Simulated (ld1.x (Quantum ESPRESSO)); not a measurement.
## Which change was made? (Es, RRKJ)

Es (Z = 99), norm-conserving RRKJ (Kleinman–Bylander form), made with ld1.x (Quantum ESPRESSO) 7.5 (PBE, scalar-relativistic). Core [Xe] 4f14 5d10, reference 5f10.5 6s2 6p6 6d0.5 7s2 7p0. Waves: 6s (bound): rc 1.80 bohr; 6d (bound): rc 2.55 bohr; 5f (bound): rc 1.25 bohr; 6p (bound): rc 1.90 bohr. Local part: the p channel. Core correction: none. rho0 = 0.02.

Occupied shells without a wave of their own: 7s. They enter only through the test configuration that unscreens the potential.

Cutoffs, loose and tight: the cutoffs (Ry, on a coarse ladder) from which the occupation-weighted sum of valence levels, in a spherical-Bessel basis at the reference potential, stays within 10 and 1 mRy of its value at 400 Ry. They do not see the model core or the augmentation charge, which bear on the density cutoff. Test errors are all-electron minus pseudo excitation energies from the reference, over the configurations 5f11 6s2 6p6 6d0 7s2 7p0; 5f11 6s2 6p6 6d0 7s1 7p0; 5f11 6s2 6p6 6d0 7s0 7p0; 5f10 6s2 6p6 6d1 7s1 7p0; 5f11 6s2 6p6 6d0 7s1 7p1; 5f10 6s2 6p6 6d0 7s2 7p0; 5f11 6s2 6p6 6d0.5 7s1.5 7p0; variants that change the core or the reference have their own tests. The largest error is taken over the tests solved by every variant that gives reliable tests at all, those not shown here included: 5f11 6s2 6p6 6d0 7s0 7p0; 5f11 6s2 6p6 6d0 7s1 7p0; 5f11 6s2 6p6 6d0 7s2 7p0; 5f11 6s2 6p6 6d0.5 7s1.5 7p0.

The base gives: outcome: generated, misses its reference levels by 0.32 eV; cutoff, loose: 140 Ry; cutoff, tight: 180 Ry; bound ghosts: none; largest test error (meV): -1029.

Q: After one change the result is: outcome: generated, misses its reference levels by 0.31 eV; cutoff, loose: 140 Ry; cutoff, tight: 180 Ry; bound ghosts: none; largest test error (meV): -1004. Which change was it?
A. functional LDA (PZ)
B. wave 6s (bound): rc 1.80 bohr becomes 6s (bound): rc 2.28 bohr
C. local potential all-electron potential smoothed inside 2.05 bohr (lloc = -1)
D. wave 5f (bound): rc 1.25 bohr becomes 5f (bound): rc 1.70 bohr
E. fully relativistic

A: B. The others give: fully relativistic → outcome: generated, misses its reference levels by 10.31 eV; bound ghosts: not determined; largest test error (meV): -1070 | functional LDA (PZ) → outcome: generated, misses its reference levels by 0.34 eV; cutoff, loose: 140 Ry; cutoff, tight: 160 Ry; bound ghosts: none; largest test error (meV): -1060 | wave 5f (bound): rc 1.25 bohr becomes 5f (bound): rc 1.70 bohr → outcome: generated, misses its reference levels by 0.32 eV; cutoff, loose: 90 Ry; cutoff, tight: 120 Ry; bound ghosts: none; largest test error (meV): -1008 | local potential all-electron potential smoothed inside 2.05 bohr (lloc = -1) → outcome: generated, misses its reference levels by 0.23 eV; cutoff, loose: 140 Ry; cutoff, tight: 160 Ry; bound ghosts: none; largest test error (meV): +658.

Timing: 6 timed runs behind this took 2.2 to 2.9 s of wall time each (median 2.4 s), on one thread (processor not recorded).
